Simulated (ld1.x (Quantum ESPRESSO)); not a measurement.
**Pseudopotential generation for tellurium (Te): RRKJ, LDA (PZ), fully relativistic.**

```json
{
 "Element": "Te",
 "Generator": "ld1.x (Quantum ESPRESSO) 7.5",
 "Type": "norm-conserving RRKJ (Kleinman–Bylander form)",
 "Functional": "LDA (PZ)",
 "Relativity": "fully relativistic",
 "Frozen core": "[Kr] 4d10",
 "Valence charge": "6",
 "Reference configuration": "5s2 5p4",
 "Partial waves": "5s (bound): rc 1.75 bohr; 5p (bound): rc 2.15 bohr",
 "Local potential": "all-electron potential smoothed inside 1.50 bohr (lloc = -2)",
 "Core correction": "none"
}
```

Open shells are filled in proportion to 2j + 1 (rel_dist='average').

**Question.** Does this generation succeed?

**Answer.** No. ld1.x (Quantum ESPRESSO) 7.5 stopped with "compute_phi: phi has nodes before r_c": the RRKJ expansion in Bessel functions gave a pseudo-wave with a node inside its radius. Before that it printed "This function has    1 nodes for 0 < r <    1.731".

Cost: the calculation behind this lasted 0.16 s of wall time on one thread (processor not recorded).
